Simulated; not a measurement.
GeH3(NHEt) (C2H9GeN), relaxed as a singlet with RKS PBE-D4/def2-SVP, starting from the GFN2-xTB geometry. Force threshold 0.02 eV/Å.

Another isomer (singlet) lies 0.25 eV lower at PBE0-D4/def2-TZVP; other spin states weren't run for this one.

Start:

```xyz
13

C    -0.5703   -0.7011   -0.2978
C     0.0191   -1.7908    0.5942
Ge    0.5583    1.9539   -0.4543
N    -0.3889    0.6188    0.2662
H     0.6226    3.0225    0.5841
H     1.9275    1.4568   -0.8202
H    -0.0739    2.4893   -1.7139
H    -0.8850    0.7463    1.1325
H    -1.6356   -0.9079   -0.4677
H    -0.0692   -0.7172   -1.2696
H     1.0809   -1.6112    0.7470
H    -0.1121   -2.7677    0.1352
H    -0.4734   -1.7916    1.5644
```

```csv
step,energy (eV),largest force component (eV/Å),SCF passes
1,-60205.3155,1.078,18
2,-60205.4679,0.437,20
3,-60205.4818,0.128,20
4,-60205.4827,0.060,20
5,-60205.4853,0.090,19
6,-60205.4938,0.109,18
7,-60205.4979,0.507,19
8,-60205.5077,0.194,20
9,-60205.5213,0.113,18
10,-60205.5235,0.219,18
11,-60205.5292,0.053,20
12,-60205.5308,0.031,19
13,-60205.5314,0.020,19
14,-60205.5315,0.017,20
```

Force components are those of the run's own axes.

End:

```xyz
13

C    -0.236   -0.706   -0.278
C    -0.183   -1.914    0.656
Ge    0.442    2.077   -0.519
N     0.069    0.531    0.435
H     0.692    3.191    0.528
H     1.722    1.793   -1.349
H    -0.690    2.531   -1.502
H    -0.588    0.692    1.207
H    -1.229   -0.689   -0.801
H     0.521   -0.832   -1.085
H     0.810   -1.987    1.143
H    -0.381   -2.857    0.106
H    -0.948   -1.830    1.458
```

By distances, no bond broke or formed. The bond that changes most is Ge3–N4, from 1.79 to 1.85 Å (atoms count from 1).

The force fell under the threshold at step 13, but the optimiser went on. No frequencies were taken in this run, so the end may be a saddle point.

Hardware: 2 threads of Intel Xeon Platinum 8259CL on a shared host. Wall time 31 s.
